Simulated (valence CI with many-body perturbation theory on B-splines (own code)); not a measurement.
**E1 transitions of Ts³⁵⁺**

Computed by configuration interaction combined with many-body perturbation theory (CI+MBPT): four valence electrons over a frozen Dirac-Fock core [Xe] 4f14 5d10, radial functions for each j: 8 s, 8 p, 9 d, 9 f, 6 g, 3 h, 2 i, with the one-electron correlation potential Σ1 (screened to all orders), the two-electron term Σ2, the three-electron term Σ3, Breit, model QED; selected single and double excitations, second order for the rest, scaled by the run's own slope (own B-spline code, finite nucleus).

No measured spectrum was set against this ion. As an estimate, large intervals hold to a few tenths of a per cent, small ones and those within an open d or f shell to about a per cent. Core correlation moves these levels by up to 15000 cm⁻¹, and in measured spectra 5 to 20 % of such shifts remained as error; rates that hang on mixing are uncertain with them. The start configuration was taken from a lighter ion of the sequence.

Lines 101 to 126 of 126 in falling wavelength, among levels below 266420 cm⁻¹, chosen from the strongest by gf and those to the six lowest levels. Wavelengths and rates use the calculated energies. Electric multipoles are in the length gauge, E1 and E2 with the static RPA response of the core. Weak lines are less certain than strong ones. Lines between different terms over intervals too small for the method are left out, as are lines whose strength nearly cancels. The highest levels of a list are the least certain.

Levels are named by their leading jj configuration (3d3/2^4 stands for four electrons in 3d with j = 3/2), which in mixed levels can hold well under half, so a name can repeat and another be missing. Letters in brackets count levels of one name in rising energy.

| λ vac (nm) | Upper | Lower | A (s⁻¹) | S (a.u.) |
| --- | --- | --- | --- | --- |
| 95.72 | (5f5/2^3 6s) J=2 [b] | (5f5/2^3 5f7/2) J=3 [b] | 2.79e+02 | 6.03e-07 |
| 95.49 | (5f5/2^2 5f7/2^2) J=4 [f] | (5f5/2^3 6s) J=4 | 1.66e+04 | 6.43e-05 |
| 93.38 | (5f5/2^3 6s) J=2 [b] | (5f5/2^3 5f7/2) J=2 [a] | 4.43e+03 | 8.91e-06 |
| 92.61 | (5f5/2^3 6s) J=2 [b] | (5f5/2^3 5f7/2) J=3 [a] | 3.43e+03 | 6.72e-06 |
| 88.52 | (5f5/2^3 6s) J=3 | (5f5/2^3 5f7/2) J=3 [b] | 4.56e+02 | 1.09e-06 |
| 86.51 | (5f5/2^3 6s) J=2 [b] | (5f5/2^3 5f7/2) J=1 [a] | 1.39e+04 | 2.22e-05 |
| 86.51 | (5f5/2^3 6s) J=3 | (5f5/2^3 5f7/2) J=2 [a] | 2.07e+03 | 4.62e-06 |
| 85.86 | (5f5/2^3 6s) J=3 | (5f5/2^3 5f7/2) J=3 [a] | 4.78e+03 | 1.05e-05 |
| 83.74 | (5f5/2^2 5f7/2 6s) J=5 | (5f5/2^3 5f7/2) J=4 [b] | 1.78e+03 | 5.66e-06 |
| 81.61 | (5f5/2^3 6s) J=1 | (5f5/2^4) J=0 | 4.30e+03 | 3.46e-06 |
| 77.92 | (5f5/2^3 6s) J=3 | (5f5/2^3 5f7/2) J=4 [a] | 7.39e+02 | 1.21e-06 |
| 76.67 | (5f5/2^2 5f7/2 6s) J=6 | (5f5/2^3 5f7/2) J=5 [b] | 5.46e+03 | 1.58e-05 |
| 75.98 | (5f5/2^2 5f7/2 6s) J=5 | (5f5/2^3 5f7/2) J=5 [b] | 6.58e+03 | 1.57e-05 |
| 67.06 | (5f5/2^2 5f7/2 6s) J=6 | (5f5/2^3 5f7/2) J=7 | 3.32e+03 | 6.41e-06 |
| 64.74 | (5f5/2^2 5f7/2 6s) J=5 | (5f5/2^3 5f7/2) J=6 [a] | 1.54e+04 | 2.27e-05 |
| 62.28 | (5f5/2^3 6s) J=4 | (5f5/2^4) J=4 | 3.93e+04 | 4.22e-05 |
| 61.22 | (5f5/2^2 5f7/2 6s) J=5 | (5f5/2^3 5f7/2) J=4 [a] | 3.63e+03 | 4.53e-06 |
| 58.20 | (5f5/2^3 6s) J=1 | (5f5/2^4) J=2 | 9.35e+05 | 2.73e-04 |
| 57.33 | (5f5/2^3 6s) J=5 | (5f5/2^4) J=4 | 9.73e+03 | 9.95e-06 |
| 57.05 | (5f5/2^2 5f7/2 6s) J=6 | (5f5/2^3 5f7/2) J=5 [a] | 3.18e+01 | 3.79e-08 |
| 56.67 | (5f5/2^2 5f7/2 6s) J=5 | (5f5/2^3 5f7/2) J=5 [a] | 1.10e+03 | 1.09e-06 |
| 56.34 | (5f5/2^3 6s) J=2 [a] | (5f5/2^4) J=2 | 7.51e+05 | 3.32e-04 |
| 52.45 | (5f5/2^3 6s) J=2 [b] | (5f5/2^4) J=2 | 4.85e+04 | 1.73e-05 |
| 50.21 | (5f5/2^3 6s) J=3 | (5f5/2^4) J=2 | 3.37e+05 | 1.47e-04 |
| 45.22 | (5f5/2^3 6s) J=3 | (5f5/2^4) J=4 | 8.58e+01 | 2.74e-08 |
| 39.04 | (5f5/2^2 5f7/2 6s) J=5 | (5f5/2^4) J=4 | 1.30e+04 | 4.21e-06 |

Cost: the run behind this took 5.6 min on one thread of Intel Xeon at 2.3 GHz. The host was shared, so the time is rough.
